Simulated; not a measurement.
Trial structure: C2H9FSi2, drawn as C[C@@H]([SiH3])[SiH2]F.

```xyz
14

F      2.2432     0.2238     1.0646
Si    -0.6999     1.5240    -0.3690
C     -0.8714    -0.9965     0.8496
C     -0.2510    -0.2958    -0.3566
Si     1.6158    -0.4705    -0.3388
H     -0.1062     2.1685    -1.5499
H     -2.1624     1.6660    -0.4196
H     -0.1883     2.1664     0.8509
H     -0.5043    -0.5505     1.7994
H     -1.9782    -0.9065     0.8149
H     -0.6140    -2.0771     0.8369
H     -0.6381    -0.7594    -1.2882
H      2.1832     0.2043    -1.5157
H      1.9717    -1.8966    -0.3785
```
Charge 0, spin multiplicity 1.

Task: What does the optimisation end at, by B3LYP (VWN5)/def2-TZVP, restricted?

Result: After 11 energy evaluations the energy has fallen by 4.16 kcal/mol and the intended bonds are there. The end point (C1): minimum.

Final geometry:
```xyz
14

F      2.3345     0.2007     0.9018
Si    -0.7338     1.5645    -0.3548
C     -0.8750    -1.0099     0.8635
C     -0.2074    -0.2523    -0.3095
Si     1.6413    -0.5098    -0.3683
H     -0.0932     2.2685    -1.4928
H     -2.2079     1.6462    -0.5143
H     -0.3616     2.2476     0.9068
H     -0.5420    -0.6199     1.8277
H     -1.9635    -0.9179     0.8327
H     -0.6367    -2.0764     0.8423
H     -0.5646    -0.6754    -1.2608
H      2.2328     0.0851    -1.5880
H      1.9774    -1.9509    -0.2863
```

Another start of this set ends 14.5 kcal/mol lower at this level (C[SiH2]C[SiH2]F; C1). Bonds are judged by distance (1.2 times the sum of covalent radii, 1.32 for bridging hydrogen, 1.5 where pieces are held stiffly; atoms across a flat four-ring of two O, N, S or halogen bridges, and doubly bridged s-block atoms, are not joined).

The first relaxation and Hessian took about 11 core-minutes (a rough figure).
